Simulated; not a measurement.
Consider the substitution at a C–Se bond: `C=C[Se][Si](F)(F)F` + `O[SiH2][SiH3]` → `C=CO[SiH2][SiH3]` + `F[Si](F)(F)[SeH]`.

Calculated with an electronic-structure code (gas phase, PBE0-D4/def2-TZVP geometries, no zero-point term in ΔE). CCSD(T)/CBS adds triple-zeta CCSD(T) − MP2 to the extrapolated MP2 energy (def2 sets, frozen cores). Functionals use def2-TZVPP. B3LYP here is the variant with VWN-RPA as its local correlation; programs differ in this. For Se outer-core shells are correlated without core-valence functions, which leaves a few kJ/mol of doubt a bond. Scalar relativity is left out up to krypton. Each species was taken in one conformer, which may not be the lowest.

**Question.** Is it downhill or uphill in electronic energy at CCSD(T)/CBS, and by how much? (Estimate.)

**Answer.** Computed: Uphill: ΔE = +5.9 kcal/mol.

**Question.** What do these levels give: r2SCAN-D4, PBE0-D4, B3LYP-D4, B2PLYP, r2SCAN, B3LYP, HF/def2-TZVPP, SCS-MP2/def2-TZVPP, HF/def2-QZVPP, MP2/def2-QZVPP, HF/CBS(def2), CCSD/CBS(def2)? (An estimate is asked.)

**Answer.** The calculation gave: r2SCAN-D4 3.8, PBE0-D4 4.3, B3LYP-D4 3.8, B2PLYP 4.2, r2SCAN 3.7, B3LYP 2.6, HF/def2-TZVPP 1.7, SCS-MP2/def2-TZVPP 6.3, HF/def2-QZVPP 1.5, MP2/def2-QZVPP 7.5, HF/CBS(def2) 1.5, CCSD/CBS(def2) 5.4 kcal/mol.

Largest T1 diagnostic among the species: 0.013.

The D4 term adds +1.2 kcal/mol with B3LYP and +0.6 kcal/mol with PBE0; it sums over pairs of atoms, weighted by their polarisabilities, and B3LYP, whose exchange is more repulsive, gets the larger term. In def2-TZVPP, CCSD(T) changes the Hartree–Fock value by +3.7 kcal/mol (the triples alone add +0.5 kcal/mol) and MP2 changes it by +5.5 kcal/mol.

Wall times of runs on species here (6 to 13 atoms): PBE0-D4/def2-TZVPP single point (4 runs), 1.9 to 3.9 s each on 2 to 4 threads, plus one NVIDIA H100 GPU for one of the runs; PBE0-D4/def2-TZVP vibrational analysis (3 runs), 66 s to 3.8 min each on 2 to 4 threads. They ran on various AMD EPYC and Arm Neoverse processors. The hosts and some GPUs were shared, and the program was a development build.
